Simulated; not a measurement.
All-electron atom: No in [Rn] 5f14 7s2.

Method: Dirac Kohn-Sham, LDA (Slater exchange, Perdew-Wang correlation), spin-unpolarised, spherical densities, finite nucleus; Fermi nuclear charge, rms radius 5.9 fm; computed with a radial shooting solver on a logarithmic mesh with Libxc functionals.

Energy parts (hartree):
part                       energy
total                 -36742.0193
kinetic                47967.1497
electron-nucleus      -97659.0861
Hartree                13515.3715
exchange-correlation    -565.4543

Orbitals (lengths in bohr, moments of r in powers of bohr; <r^-3> diverges for s and p1/2; r(90%) holds 90 % of the orbital's charge):
[
 {"orbital": "1s1/2", "occ.": "2", "eigenvalue (hartree)": "-5488.934", "<r^-3>": "-", "r(90%)": "0.0218", "<r>": "0.01163"},
 {"orbital": "2s1/2", "occ.": "2", "eigenvalue (hartree)": "-1067.809", "<r^-3>": "-", "r(90%)": "0.0765", "<r>": "0.04787"},
 {"orbital": "2p1/2", "occ.": "2", "eigenvalue (hartree)": "-1035.569", "<r^-3>": "-", "r(90%)": "0.0654", "<r>": "0.03806"},
 {"orbital": "2p3/2", "occ.": "4", "eigenvalue (hartree)": "-797.4615", "<r^-3>": "51730", "r(90%)": "0.0810", "<r>": "0.04975"},
 {"orbital": "3s1/2", "occ.": "2", "eigenvalue (hartree)": "-277.9398", "<r^-3>": "-", "r(90%)": "0.186", "<r>": "0.1254"},
 {"orbital": "3p1/2", "occ.": "2", "eigenvalue (hartree)": "-262.6955", "<r^-3>": "-", "r(90%)": "0.178", "<r>": "0.1169"},
 {"orbital": "3p3/2", "occ.": "4", "eigenvalue (hartree)": "-206.3780", "<r^-3>": "13440", "r(90%)": "0.207", "<r>": "0.1378"},
 {"orbital": "3d3/2", "occ.": "4", "eigenvalue (hartree)": "-182.2984", "<r^-3>": "2418", "r(90%)": "0.184", "<r>": "0.1180"},
 {"orbital": "3d5/2", "occ.": "6", "eigenvalue (hartree)": "-171.6426", "<r^-3>": "1738", "r(90%)": "0.191", "<r>": "0.1240"},
 {"orbital": "4s1/2", "occ.": "2", "eigenvalue (hartree)": "-74.70553", "<r^-3>": "-", "r(90%)": "0.387", "<r>": "0.2702"},
 {"orbital": "4p1/2", "occ.": "2", "eigenvalue (hartree)": "-67.52463", "<r^-3>": "-", "r(90%)": "0.387", "<r>": "0.2666"},
 {"orbital": "4p3/2", "occ.": "4", "eigenvalue (hartree)": "-52.09210", "<r^-3>": "3751", "r(90%)": "0.442", "<r>": "0.3062"},
 {"orbital": "4d3/2", "occ.": "4", "eigenvalue (hartree)": "-40.74283", "<r^-3>": "648.3", "r(90%)": "0.442", "<r>": "0.2993"},
 {"orbital": "4d5/2", "occ.": "6", "eigenvalue (hartree)": "-38.03535", "<r^-3>": "451.4", "r(90%)": "0.458", "<r>": "0.3105"},
 {"orbital": "4f5/2", "occ.": "6", "eigenvalue (hartree)": "-23.06352", "<r^-3>": "118.3", "r(90%)": "0.448", "<r>": "0.2921"},
 {"orbital": "4f7/2", "occ.": "8", "eigenvalue (hartree)": "-22.30227", "<r^-3>": "109.0", "r(90%)": "0.455", "<r>": "0.2975"},
 {"orbital": "5s1/2", "occ.": "2", "eigenvalue (hartree)": "-17.25211", "<r^-3>": "-", "r(90%)": "0.770", "<r>": "0.5460"},
 {"orbital": "5p1/2", "occ.": "2", "eigenvalue (hartree)": "-14.23107", "<r^-3>": "-", "r(90%)": "0.797", "<r>": "0.5606"},
 {"orbital": "5p3/2", "occ.": "4", "eigenvalue (hartree)": "-10.14050", "<r^-3>": "986.1", "r(90%)": "0.915", "<r>": "0.6437"},
 {"orbital": "5d3/2", "occ.": "4", "eigenvalue (hartree)": "-5.71962", "<r^-3>": "147.0", "r(90%)": "1.02", "<r>": "0.7005"},
 {"orbital": "5d5/2", "occ.": "6", "eigenvalue (hartree)": "-5.11990", "<r^-3>": "100.0", "r(90%)": "1.06", "<r>": "0.7288"},
 {"orbital": "6s1/2", "occ.": "2", "eigenvalue (hartree)": "-2.33520", "<r^-3>": "-", "r(90%)": "1.72", "<r>": "1.209"},
 {"orbital": "6p1/2", "occ.": "2", "eigenvalue (hartree)": "-1.43110", "<r^-3>": "-", "r(90%)": "1.96", "<r>": "1.348"},
 {"orbital": "6p3/2", "occ.": "4", "eigenvalue (hartree)": "-0.82296", "<r^-3>": "131.3", "r(90%)": "2.43", "<r>": "1.657"},
 {"orbital": "5f5/2", "occ.": "6", "eigenvalue (hartree)": "-0.26273", "<r^-3>": "14.16", "r(90%)": "1.68", "<r>": "1.040"},
 {"orbital": "5f7/2", "occ.": "8", "eigenvalue (hartree)": "-0.17682", "<r^-3>": "12.44", "r(90%)": "1.77", "<r>": "1.089"},
 {"orbital": "7s1/2", "occ.": "2", "eigenvalue (hartree)": "-0.15988", "<r^-3>": "-", "r(90%)": "5.54", "<r>": "3.716"},
 {"orbital": "7p1/2", "occ.": "0", "eigenvalue (hartree)": "-0.05099", "<r^-3>": "-", "r(90%)": "7.93", "<r>": "5.183"},
 {"orbital": "7p3/2", "occ.": "0", "eigenvalue (hartree)": "-0.02629", "<r^-3>": "5.392", "r(90%)": "9.97", "<r>": "6.517"},
 {"orbital": "6d3/2", "occ.": "0", "eigenvalue (hartree)": "-0.02598", "<r^-3>": "3.979", "r(90%)": "6.62", "<r>": "3.819"},
 {"orbital": "6d5/2", "occ.": "0", "eigenvalue (hartree)": "-0.01219", "<r^-3>": "1.975", "r(90%)": "7.99", "<r>": "4.563"}
]

The highest occupied level is 7s1/2 at -4.351 eV. Summed over all electrons, <r^2> = 84.24 bohr^2, which gives a Langevin (diamagnetic) susceptibility term of -66.7 x 10^-6 cm^3/mol. The electron density at the nucleus is 1.443e+07 e/bohr^3. The density falls to 0.001 e/bohr^3 at r = 4.93 bohr.

The run behind this took 0.24 s of wall time on one thread (processor not recorded).
